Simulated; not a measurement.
Pa9+, configuration [Xe] 4f14 5d10 6s1 6p3 (not the ground configuration). All-electron calculation, scalar-relativistic Kohn-Sham, PBEsol, spin-polarised, spherical densities, finite nucleus; open shells are filled with parallel spins first (spin-orbit coupling, left out, can overturn this in heavy ions); Fermi nuclear charge, rms radius 5.6995 fm. Program: a radial shooting solver on a logarithmic mesh with Libxc functionals.

Unscreened Slater integrals over Kohn-Sham orbitals (eV). They are taken over the spin-up orbitals.

integral,value
"F0(6p,6p)",15.502
"F2(6p,6p)",8.5859
"F0(6p,6s)",16.420
"G1(6p,6s)",10.613
"F0(6p,5d)",18.428
"F2(6p,5d)",6.8736
"G1(6p,5d)",2.1388
"G3(6p,5d)",2.0940
"F0(6p,5p)",18.906
"F2(6p,5p)",6.0788
"G0(6p,5p)",1.1252
"G2(6p,5p)",1.5692
"F0(6s,6s)",17.644
"F0(6s,5d)",20.429
"G2(6s,5d)",3.7350
"F0(6s,5p)",21.050
"G1(6s,5p)",2.0216
"F0(5d,5d)",27.521
"F2(5d,5d)",14.648
"F4(5d,5d)",9.9980
"F0(5d,5p)",29.461
"F2(5d,5p)",15.447
"G1(5d,5p)",19.264
"G3(5d,5p)",12.167
"F0(5p,5p)",32.014
"F2(5p,5p)",17.298

Derived for the open shells (J is the average intra-shell exchange parameter used in DFT+U). 6p: J = F2/5 = 1.717 eV.

Time and hardware: the run behind this took 0.27 s of wall time on one thread (processor not recorded).
